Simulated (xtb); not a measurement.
Someone meant to run GFN2-xTB run with xtb 6.7.1 on O2Se, triplet, geometry from GFN2-xTB (a higher spin typed on purpose: for a closed-shell molecule this is an excited state), atoms displaced at random by about 0.06 Å a coordinate.

xtb was given this input:
```
$ xtb mol.xyz --gfn 2 --chrg 0 --uhf 2 --opt --alpb acetonitrle --json

# file mol.xyz
3

O     -1.34136540     0.52140544    -0.00900118
Se     0.01894875    -0.25027945    -0.09773324
O      1.35405030     0.65037083     0.13002578
```

It wrote (shortened):

```
   ID    Z sym.   atoms
    1    8 O      1, 3
    2   34 Se     2

           -------------------------------------------------
          |                Calculation Setup                |
           -------------------------------------------------

########################################################################
[ERROR] Program stopped due to fatal error
-2- Could not setup defaults
-1- solv_model_loadInternalParam: solvent: 'acetonitrle' is not parametrized
########################################################################
```

Problem. Diagnose this run.

Solution. The solvent name is misspelt. The program stops before any SCF cycle: `-1- solv_model_loadInternalParam: solvent: 'acetonitrle' is not parametrized`. Mend: a solvent from the ALPB list, or none as in the mended run.
```diff
-$ xtb mol.xyz --gfn 2 --chrg 0 --uhf 2 --opt --alpb acetonitrle --json
+$ xtb mol.xyz --gfn 2 --chrg 0 --uhf 2 --opt --json
```
The mended run converges to -11.15138 Eh.
